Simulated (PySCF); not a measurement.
Molecule: SMILES [Br][Ti]([Br])([Br])[Br], Br$_{4}$Ti.

Structure with atom numbers: `[Br:1][Ti:2]([Br:3])([Br:4])[Br:5]`.

Geometry PBE0-D3(BJ)/def2-SVP throughout; GIAO in PySCF 2.14, gas phase, one conformer, non-relativistic; equivalent atoms averaged; basis pcSseg-1.

Problem. How do the absolute shieldings σ depend on the functional? (ppm; last column core-seconds on shared hosts with different chips, so compare them loosely)

Solution. 
| functional | kind | Br1/Br3/Br4/Br5 | Ti2 | core-s |
| --- | --- | --- | --- | --- |
| PBE0 | global hybrid | 604.5 | -1435.8 | 73 |
| WP04 | global hybrid | 340.2 | -1747.5 | 43 |
| B97-2 | global hybrid | 570.4 | -1491.8 | 41 |
| BHandHLYP | global hybrid | 532.6 | -1469.5 | 45 |
| CAM-B3LYP | range-separated hybrid | 523.1 | -1524.5 | 67 |
| wB97X-D | range-separated hybrid | 628.4 | -1467.4 | 68 |
| LC-wPBE | range-separated hybrid | 592.0 | -1502.4 | 74 |

Problem. Which nucleus moves most, in ppm?

Solution. Ti2 (Ti bonded to 4 Br): from -1747.5 ppm with WP04 to -1435.8 ppm with PBE0. The smallest spread is 288.2 ppm, at Br1/Br3/Br4/Br5.

Relativistic effects, spin–orbit coupling among them, are left out; they matter for Br and for the light atoms bonded to it.
